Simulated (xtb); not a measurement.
Relaxation of ZrI4 (intended: SMILES [I][Zr]([I])([I])[I]; every atom displaced at random, sigma 0.20 A). Method: GFN2-xTB in xtb 6.7.1.

```bash
xtb start.xyz --gfn 2 --chrg 0 --uhf 0 --ohess vtight --cycles 600 --iterations 500
```

```xyz
5

Zr     0.146520     0.222526     0.040835
I      0.150008     0.707576    -2.782830
I      0.591575     1.969776     1.341234
I     -2.483469    -1.194273     0.688712
I      1.595367    -1.705605     0.712049
```

Output:

```
   -------------------------------------------------
          |                Calculation Setup                |
           -------------------------------------------------

          program call               : xtb start.xyz --gfn 2 --chrg 0 --uhf 0 --ohess vtight --cycles 600 --iterations 500
          coordinate file            : start.xyz


           -------------------------------------------------
          |                 G F N 2 - x T B                 |
           -------------------------------------------------

        Reference                      10.1021/acs.jctc.8b01176
      * Hamiltonian:
        H0-scaling (s, p, d)           1.850000    2.230000    2.230000
        zeta-weighting                 0.500000
      * Dispersion:
        s8                             2.700000
        a1                             0.520000
        a2                             5.000000
        s9                             5.000000
      * Repulsion:
        kExp                           1.500000    1.000000
        rExp                           1.000000
      * Coulomb:
        alpha                          2.000000
        third order                    shell-resolved
        anisotropic                    true
        a3                             3.000000
        a5                             4.000000
        cn-shift                       1.200000
        cn-exp                         4.000000
        max-rad                        5.000000


          ...................................................
          :                      SETUP                      :
          :.................................................:
          :  # basis functions                  50          :
          :  # atomic orbitals                  45          :
          :  # shells                           15          :
          :  # electrons                        32          :
          :  max. iterations                   500          :
          :  Hamiltonian                  GFN2-xTB          :
          :  restarted?                      false          :
          :  GBSA solvation                  false          :
          :  PC potential                    false          :
          :  electronic temp.          300.0000000     K    :
          :  accuracy                    1.0000000          :
          :  -> integral cutoff          0.2500000E+02      :
          :  -> integral neglect         0.1000000E-07      :
          :  -> SCF convergence          0.1000000E-05 Eh   :
          :  -> wf. convergence          0.1000000E-03 e    :
          :  Broyden damping             0.4000000          :
          :  net charge                          0          :
          :  unpaired electrons                  0          :
          ...................................................

 iter      E             dE          RMSdq      gap      omega  full diag
   1    -16.6873415 -0.166873E+02  0.153E+01    0.88       0.0  T
   2    -17.0396527 -0.352311E+00  0.115E+01    3.51       1.0  T
   3    -17.1727558 -0.133103E+00  0.801E+00    2.02       1.0  T
   4    -17.1885249 -0.157691E-01  0.254E+00    1.15       1.0  T
   5    -17.1772766  0.112484E-01  0.294E+00    2.14       1.0  T
   6    -17.1918466 -0.145701E-01  0.968E-01    1.33       1.0  T
   7    -17.1931228 -0.127620E-02  0.248E-01    1.51       1.0  T
   8    -17.1931544 -0.315429E-04  0.202E-01    1.50       1.0  T
   9    -17.1931972 -0.427883E-04  0.390E-02    1.48       1.1  T
  10    -17.1931975 -0.300114E-06  0.253E-02    1.48       1.8  T
  11    -17.1931975 -0.956693E-08  0.125E-02    1.48       3.6  T
  12    -17.1931977 -0.245849E-06  0.390E-03    1.48      11.5  T
  13    -17.1931977 -0.404529E-08  0.251E-03    1.48      17.8  T
  14    -17.1931977 -0.555264E-09  0.898E-04    1.48      49.8  T
  15    -17.1931977  0.312141E-10  0.534E-04    1.48      83.7  T

   *** convergence criteria satisfied after 15 iterations ***

         #    Occupation            Energy/Eh            Energy/eV
      -------------------------------------------------------------
         1        2.0000           -0.8744750             -23.7957
       ...           ...                  ...                  ...
        10        2.0000           -0.4869220             -13.2498
        11        2.0000           -0.4693618             -12.7720
        12        2.0000           -0.4551146             -12.3843
        13        2.0000           -0.4516421             -12.2898
        14        2.0000           -0.4451460             -12.1130
        15        2.0000           -0.4325312             -11.7698
        16        2.0000           -0.4320347             -11.7563 (HOMO)
        17                         -0.3777351             -10.2787 (LUMO)
        18                         -0.3764396             -10.2434
        19                         -0.3676153             -10.0033
        20                         -0.3631655              -9.8822
[...]

     #   Z          covCN         q      C6AA      α(0)
     1  40 Zr       3.166     1.056   101.938    24.295
     2  53 I        0.794    -0.264   391.405    34.154
     3  53 I        0.794    -0.264   391.406    34.154
     4  53 I        0.794    -0.264   391.408    34.154
     5  53 I        0.794    -0.264   391.408    34.154

 Mol. C6AA /au·bohr⁶  :       7858.720175
 Mol. C8AA /au·bohr⁸  :     776516.716144
 Mol. α(0) /au        :        160.910553


Wiberg/Mayer (AO) data.
largest (>0.10) Wiberg bond orders for each atom

 ---------------------------------------------------------------------------
     #   Z sym  total        # sym  WBO       # sym  WBO       # sym  WBO
 ---------------------------------------------------------------------------
     1  40 Zr   4.138 --     2 I    1.035     3 I    1.035     4 I    1.034
                             5 I    1.034
     2  53 I    1.162 --     1 Zr   1.035
     3  53 I    1.162 --     1 Zr   1.035
     4  53 I    1.162 --     1 Zr   1.034
     5  53 I    1.162 --     1 Zr   1.034
 ---------------------------------------------------------------------------

Topologies differ in total number of bonds
Writing topology from bond orders to xtbtopo.mol

molecular dipole:
                 x           y           z       tot (Debye)
 q only:        0.000      -0.001      -0.000
   full:        0.000      -0.002      -0.000       0.004
molecular quadrupole (traceless):
                xx          xy          yy          xz          yz          zz
 q only:       -0.003       0.001       0.001      -0.001       0.002       0.003
  q+dip:       -0.004       0.001       0.001      -0.003       0.003       0.003
   full:       -0.005       0.001       0.002      -0.003       0.004       0.003

           -------------------------------------------------
          |                Geometry Summary                 |
           -------------------------------------------------

      molecular mass/u    :      598.8415292
   center of mass at/Å    :       -0.0000016       0.0000167       0.0000029
  moments of inertia/u·Å² :        0.2637310E+04   0.2637622E+04   0.2637906E+04
rotational constants/cm⁻¹ :        0.6391979E-02   0.6391224E-02   0.6390537E-02

 * 4 selected distances

     #   Z          #   Z                                           value/Å
     1  40 Zr       2  53 I                                       2.7917171 (min)
     1  40 Zr       3  53 I                                       2.7918429 (max)
     1  40 Zr       4  53 I                                       2.7918195
     1  40 Zr       5  53 I                                       2.7917785

 * 1 distinct bonds (by element types)

   Z      Z             #   av. dist./Å        max./Å        min./Å
  40 Zr  53 I           4     2.7917895     2.7918429     2.7917171

           -------------------------------------------------
          |               Frequency Printout                |
           -------------------------------------------------
 projected vibrational frequencies (cm⁻¹)
eigval :       -0.00     0.00     0.00     0.00     0.00     0.00
eigval :       31.44    31.45    32.01    32.03    32.04   159.91
eigval :      272.28   272.33   272.37
 reduced masses (amu)
   1:123.80   2:125.13   3:124.02   4:122.15   5:125.64   6:124.38   7:126.90   8:126.90
   9:119.91  10:119.92  11:119.92  12:126.90  13:103.65  14:103.65  15:103.65
 IR intensities (km·mol⁻¹)
   1:  0.00   2:  0.00   3:  0.00   4:  0.00   5:  0.00   6:  0.00   7:  0.01   8:  0.01
   9: 19.13  10: 19.09  11: 19.11  12:  0.00  13: 63.29  14: 63.23  15: 63.32
 Raman intensities (Ä⁴*amu⁻¹)
   1:  0.00   2:  0.00   3:  0.00   4:  0.00   5:  0.00   6:  0.00   7:  0.00   8:  0.00
Molecule has the following symmetry elements: 4*(C3) 3*(C2) 3*(S4) 6*(sigma)
It seems to be the Td point group
   9:  0.00  10:  0.00  11:  0.00  12:  0.00  13:  0.00  14:  0.00  15:  0.00
 output can be read by thermo (or use thermo option).
 writing <g98.out> molden fake output.
 recommended (thermochemical) frequency scaling factor: 1.0
           -------------------------------------------------
          |             Thermodynamic Functions             |
           -------------------------------------------------

td  symmetry found (for desy threshold:  0.10E+00) used in thermo

          ...................................................
          :                      SETUP                      :
          :.................................................:
          :  # frequencies                           9      :
          :  # imaginary freq.                       0      :
          :  linear?                             false      :
          :  only rotor calc.                    false      :
          :  symmetry                               td      :
          :  rotational number                      12      :
          :  scaling factor                  1.0000000      :
          :  rotor cutoff                   50.0000000 cm⁻¹ :
          :  imag. cutoff                  -20.0000000 cm⁻¹ :
          :.................................................:

    mode    ω/cm⁻¹     T·S(HO)/kcal·mol⁻¹    T·S(FR)/kcal·mol⁻¹   T·S(vib)
   ------------------------------------------------------------------------
       1     31.44    -1.71033 ( 13.52%)    -1.19394 ( 86.48%)    -1.26375
       2     31.45    -1.71020 ( 13.53%)    -1.19387 ( 86.47%)    -1.26372
       3     32.01    -1.69963 ( 14.39%)    -1.18858 ( 85.61%)    -1.26210
       4     32.03    -1.69927 ( 14.42%)    -1.18840 ( 85.58%)    -1.26205
       5     32.04    -1.69908 ( 14.43%)    -1.18831 ( 85.57%)    -1.26202
       6    159.91    -0.76054 ( 99.05%)    -0.71213 (  0.95%)    -0.76008
       7    272.28    -0.47158 ( 99.89%)    -0.55447 (  0.11%)    -0.47168
       8    272.33    -0.47149 ( 99.89%)    -0.55442 (  0.11%)    -0.47158
       9    272.37    -0.47140 ( 99.89%)    -0.55437 (  0.11%)    -0.47150
   ------------------------------------------------------------------------

   temp. (K)  partition function   enthalpy   heat capacity  entropy
                                   cal/mol     cal/K/mol   cal/K/mol   J/K/mol
 298.15  VIB  0.817E+05             3992.334     12.717     28.471
         ROT  0.862E+06              888.752      2.981     30.142
         INT  0.704E+11             4881.086     15.698     58.613
         TR   0.142E+29             1481.254      4.968     45.033
         TOT                        6362.3403    20.6664   103.6456   433.6530

       T/K    H(0)-H(T)+PV         H(T)/Eh          T*S/Eh         G(T)/Eh
   ------------------------------------------------------------------------
    298.15    0.101390E-01    0.127267E-01    0.492454E-01   -0.365186E-01
   ------------------------------------------------------------------------

         :::::::::::::::::::::::::::::::::::::::::::::::::::::
         ::                  THERMODYNAMIC                  ::
         :::::::::::::::::::::::::::::::::::::::::::::::::::::
         :: total free energy         -17.165199381870 Eh   ::
         ::.................................................::
         :: total energy              -17.128680757970 Eh   ::
         :: zero point energy           0.002587693647 Eh   ::
         :: G(RRHO) w/o ZPVE           -0.039106317547 Eh   ::
         :: G(RRHO) contrib.           -0.036518623900 Eh   ::
         :::::::::::::::::::::::::::::::::::::::::::::::::::::

optimized geometry written to: xtbopt.xyz


           -------------------------------------------------
          | TOTAL ENERGY              -17.128680757970 Eh   |
          | TOTAL ENTHALPY            -17.115954029740 Eh   |
          | TOTAL FREE ENERGY         -17.165199381870 Eh   |
          | GRADIENT NORM               0.000036353556 Eh/α |
          | HOMO-LUMO GAP               1.983268599060 eV   |
           -------------------------------------------------
```

Outcome: the intended bonds are there; minimum. Bonds are judged by distance (1.2 times the sum of covalent radii, 1.32 for bridging hydrogen, 1.5 where pieces are held stiffly; atoms across a flat four-ring of two O, N, S or halogen bridges, and doubly bridged s-block atoms, are not joined).
